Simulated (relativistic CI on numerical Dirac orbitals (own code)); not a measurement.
**Crystal-field levels of No³⁺, 5f13**

Calculated by Dirac-Coulomb-Breit CI, orbitals from a KLI potential per configuration, a model potential for QED, valence Slater integrals scaled by 0.7, one configuration in a parametric crystal field (own radial code).

Field parameters in Wybourne normalisation; cubic f-shell fields have B⁴₄ = √(5/14) B⁴₀ and B⁶₄ = −√(7/2) B⁶₀. The field is a parameter set, without covalency.

S is read from ⟨S²⟩ = S(S + 1).

Levels (cm⁻¹, degeneracy): 0 (2), 1143 (4), 1625 (2), 18345 (2), 19439 (4).

(1) Which field gives this pattern?
A. Oh, B40 = 1820, B60 = 770 cm⁻¹
B. Oh, B40 = 6720, B60 = 2110 cm⁻¹
C. Oh, B40 = -3910, B60 = 320 cm⁻¹

## Answers

(1) C. Oh, B40 = -3910, B60 = 320 cm⁻¹, ground level with S = 0.50.
